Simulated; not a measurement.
Species: Bh2+. Configuration: [Rn] 5f14 6d4 7s1.

Method: Dirac Kohn-Sham, Slater X-alpha with alpha = 0.614, spin-unpolarised, spherical densities, finite nucleus; open shells are shared between the two j in proportion to 2j + 1; Fermi nuclear charge, rms radius 5.97 fm (estimated from 0.836 A^(1/3) + 0.57 fm); computed with a radial shooting solver on a logarithmic mesh with Libxc functionals.

Energy parts (eV):
total: -1135040.24
kinetic: 1543877.45
electron-nucleus: -3072930.46
Hartree: 409236.39
exchange: -15223.62

Orbitals (lengths in bohr, moments of r in powers of bohr):
orbital,occ.,eigenvalue (eV),<r>,small-component weight
1s1/2,2,-169028.4,0.01071,1.83e-01
2s1/2,2,-33587.56,0.04399,4.46e-02
2p1/2,2,-32652.05,0.03458,4.51e-02
2p3/2,4,-24283.92,0.04708,3.52e-02
3s1/2,2,-8880.926,0.1159,1.56e-02
3p1/2,2,-8430.609,0.1075,1.57e-02
3p3/2,4,-6429.845,0.1298,1.27e-02
3d3/2,4,-5721.126,0.1109,1.26e-02
3d5/2,6,-5359.816,0.1172,1.20e-02
4s1/2,2,-2471.474,0.2491,5.99e-03
4p1/2,2,-2255.299,0.2449,5.91e-03
4p3/2,4,-1696.236,0.2865,4.77e-03
4d3/2,4,-1357.158,0.2785,4.55e-03
4d5/2,6,-1262.688,0.2899,4.30e-03
4f5/2,6,-816.1577,0.2701,3.95e-03
4f7/2,8,-788.9548,0.2754,3.85e-03
5s1/2,2,-617.6331,0.4976,2.20e-03
5p1/2,2,-523.7939,0.5081,2.10e-03
5p3/2,4,-369.2398,0.5928,1.64e-03
5d3/2,4,-232.2933,0.6357,1.40e-03
5d5/2,6,-209.9579,0.6628,1.30e-03
6s1/2,2,-112.7161,1.058,5.85e-04
6p1/2,2,-81.7653,1.148,4.95e-04
6p3/2,4,-54.0875,1.401,3.33e-04
5f5/2,6,-53.3312,0.8258,8.50e-04
5f7/2,8,-49.2807,0.8484,8.11e-04
7s1/2,1,-21.3999,2.618,9.42e-05
6d3/2,1.6,-20.9845,1.938,1.67e-04
6d5/2,2.4,-19.0618,2.066,1.45e-04

The highest occupied level is 6d5/2 at -19.062 eV. The electron density at the nucleus is 2.231e+07 e/bohr^3.

Timing: the calculation behind this needed 0.16 s of wall time on one thread (processor not recorded).
